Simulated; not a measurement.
Reactions of `F[SiH2]B[SiH3]`.

Program: an electronic-structure code. Geometries: PBE0-D4/def2-TZVP. ΔE: electronic, gas phase. CCSD(T)/CBS adds triple-zeta CCSD(T) − MP2 to the extrapolated MP2 energy (def2 sets, frozen cores). This one scheme is used for every species. DFT in def2-TZVPP. One conformer a species, not always the lowest. Close contacts that the SMILES don't draw, and that count in the energies: B···O 1.95 Å in `O=CB[SiH2]F`.

```json
{"reaction": "`F[SiH2]B[SiH3]` + SiH₄ → `[SiH3]B[SiH2][SiH3]` + H–F", "CCSD(T)/CBS(def2) (kJ/mol)": "?"}
{"reaction": "`F[SiH2]B[SiH3]` → `B[SiH2]F` + `[SiH2]`", "CCSD(T)/CBS(def2) (kJ/mol)": "?"}
{"reaction": "`F[SiH2]B[SiH3]` + CH₄ → `C[SiH2]B[SiH3]` + H–F", "CCSD(T)/CBS(def2) (kJ/mol)": "?"}
{"reaction": "`F[SiH2]B[SiH3]` + `CC(C)=N` → `CC(C)=N[SiH3]` + `B[SiH2]F`", "CCSD(T)/CBS(def2) (kJ/mol)": "-35"}
{"reaction": "`F[SiH2]B[SiH3]` + H₂ → `B[SiH2]F` + SiH₄", "CCSD(T)/CBS(def2) (kJ/mol)": "-28"}
{"reaction": "`F[SiH2]B[SiH3]` + H–F → `FB[SiH3]` + `F[SiH3]`", "CCSD(T)/CBS(def2) (kJ/mol)": "-146"}
{"reaction": "`F[SiH2]B[SiH3]` + `C=O` → `O=CB[SiH2]F` + SiH₄", "CCSD(T)/CBS(def2) (kJ/mol)": "-15"}
{"reaction": "`F[SiH2]B[SiH3]` + NH₃ → `N[SiH3]` + `B[SiH2]F`", "CCSD(T)/CBS(def2) (kJ/mol)": "-49"}
{"reaction": "`F[SiH2]B[SiH3]` + BH₃ → `BB[SiH2]F` + SiH₄", "CCSD(T)/CBS(def2) (kJ/mol)": "-31"}
{"reaction": "`F[SiH2]B[SiH3]` + `BC[SiH3]` → `BC([SiH3])B[SiH3]` + `F[SiH3]`", "CCSD(T)/CBS(def2) (kJ/mol)": "-54"}
```

(1) Fill in the missing values. (An estimate is asked.)

Largest T1 diagnostic: 0.019, for `O=CB[SiH2]F`.

Results:

(1) The calculation gave: `F[SiH2]B[SiH3]` + SiH₄ → `[SiH3]B[SiH2][SiH3]` + H–F: +111.9 kJ/mol; `F[SiH2]B[SiH3]` → `B[SiH2]F` + `[SiH2]`: +227.6 kJ/mol; `F[SiH2]B[SiH3]` + CH₄ → `C[SiH2]B[SiH3]` + H–F: +133.3 kJ/mol.

Wall-clock times of runs on species here (2 to 15 atoms): PBE0-D4/def2-TZVPP single point (21 runs), 0.05 to 7 s each; PBE0-D4/def2-TZVP relaxation (21 runs), 0.15 s to 2.1 min each; PBE0-D4/def2-TZVP vibrational analysis (17 runs), 0.15 s to 4.8 min each; CCSD(T)/def2-TZVPP single point (21 runs), 0.1 s to 15 min each. They ran on 2 to 4 threads of various AMD EPYC, Arm Neoverse and Intel Xeon processors (where recorded). Some hosts were shared, so the times are rough. The program was a development build.
